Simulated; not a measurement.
Ideal-gas functions of C2H4BFO (`OC1CB1F`) at 600 K and 1 bar, from a frequency run at PBE0-D4/def2-TZVP.

Molar mass 73.86 g/mol, point group C1 (symmetry number 1), electronic degeneracy 1, moments of inertia 51.727, 136.708, 171.004 u Å². Harmonic wavenumbers (cm⁻¹, unscaled): 127, 210, 277, 379, 443, 658, 695, 813, 932, 951, 1017, 1131, 1173, 1289, 1335, 1368, 1614, 3082, 3111, 3206, 3863.

Use S(trans) = R[1.5 ln M + 2.5 ln T − 1.1517]; rotational temperatures θ = 24.2544 K / I; S(rot) = R[ln(√π/σ · √(T³/θAθBθC)) + 1.5]; for each mode x = 1.438777 ν̃/T, S = R[x/(eˣ − 1) − ln(1 − e⁻ˣ)] and H = RT x/(eˣ − 1); 1 cm⁻¹ = 0.0119627 kJ/mol; R = 8.31446 J/(mol·K).

Problem. By hand: the entropy, in J/(mol·K).

Solution. Translation 177.0. Rotation: θ = 0.4689, 0.1774, 0.1418 K, giving 115.5. Vibration, mode by mode: 18.23, 14.11, 11.87, 9.39, 8.19, 5.33, 4.97, 3.97, 3.17, 3.06, 2.70, 2.17, 2.01, 1.61, 1.48, 1.38, 0.86, 0.04, 0.04, 0.03, 0.01, in all 94.6. Electronic 0.0. Sum 387.1 J/(mol·K).

Problem. By hand: H − E and G − E in kJ/mol, counted from the electronic energy.

Solution. Zero-point energy ½ × 27674 × 0.0119627 = 165.5; thermal vibration 31.3; translation, rotation and pV give 4 RT = 20.0. H − E = 216.8 kJ/mol, and G − E = 216.8 − 600 × 387.1/1000 = -15.5 kJ/mol.

Vibration gives 24 % of the entropy, 18.2 J/(mol·K) of it from the mode under 150 cm⁻¹: soft modes count most, and the harmonic formula is weakest for them. The sum counts one conformer and one mirror image; others add a mixing term.

Wall times of runs on this molecule (9 atoms): PBE0-D4/def2-TZVP relaxation, 40 s; PBE0-D4/def2-TZVP vibrational analysis, 2.4 min. They ran on 2 threads of Arm Neoverse V1. The hosts were shared with other jobs. The program was a development build.
